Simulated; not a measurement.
Reactions of CH₆S₂Si (`C[SiH](S)S`).

Program: an electronic-structure code. Geometries: PBE0-D4/def2-TZVP. ΔE: electronic, gas phase. CCSD(T)/CBS adds triple-zeta CCSD(T) − MP2 to the extrapolated MP2 energy (def2 sets, frozen cores). This one scheme is used for every species. Functionals use def2-TZVPP. For Ga outer-core shells are correlated without core-valence functions, which leaves a few kJ/mol of doubt a bond. Scalar relativity is left out up to krypton. One conformer a species, not always the lowest. Close contacts that the SMILES don't draw, and that count in the energies: Al···S 2.63 Å in `C[SiH](S)[AlH][OH]`.

```
                                                                       reaction  B2PLYP (eV)  CCSD(T)/CBS(def2) (eV)
      `C[SiH](S)S` + `[CH3][GaH][CH]=O` → `S[SiH2]S` + `[CH3][Ga]([CH3])[CH]=O`         0.17                    0.16
                             `C[SiH](S)S` + `C=C(C)O` → `C=C(C)OC` + `S[SiH2]S`         0.94                    0.99
                  `C[SiH](S)S` + `N[SiH](Cl)Cl` → `C[SiH](N)S` + `S[SiH](Cl)Cl`         0.19                    0.18
`C[SiH](S)S` + `O[SiH]([SiH3])N[SiH3]` → `C[SiH](S)N[SiH3]` + `O[SiH]([SiH3])S`         0.01                    0.02
                                    `C[SiH](S)S` + `CCl` → `C[SiH](S)CCl` + H₂S         0.73                    0.70
              `C[SiH](S)S` + `F[SiH2]S[SiH3]` → `F[SiH](S)S` + `C[SiH2]S[SiH3]`         0.03                    0.03
                       `C[SiH](S)S` + `[OH][AlH2]` → `C[SiH](S)[AlH][OH]` + H₂S         0.78                    0.74
                   `C[SiH](S)S` + `N#[C][AlH2]` → `C[SiH](S)C#N` + `[AlH2][SH]`        -0.30                   -0.28
       `C[SiH](S)S` + `C[O][Ga]([F])[SH]` → `S[SiH](S)S` + `C[O][Ga]([CH3])[F]`         0.37                    0.33
                        `C[SiH](S)S` + `C=NC(=C)C` → `C=N[SiH](S)S` + `C=C(C)C`        -0.32                   -0.32
```

Largest T1 diagnostic: 0.015, for `[CH3][GaH][CH]=O`.

Wall-clock times of runs on species here (3 to 14 atoms): PBE0-D4/def2-TZVPP single point (29 runs), 0.25 to 7.5 s each on 2 to 4 threads, plus one NVIDIA H100 GPU for 2 of the runs; PBE0-D4/def2-TZVP vibrational analysis (20 runs), 2.9 s to 8.5 min each on 2 to 4 threads, plus one NVIDIA H100 GPU for 2 of the runs. They ran on various AMD EPYC, Arm Neoverse and Intel Xeon processors (where recorded). Some hosts and some GPUs were shared, so the times are rough. The program was a development build.
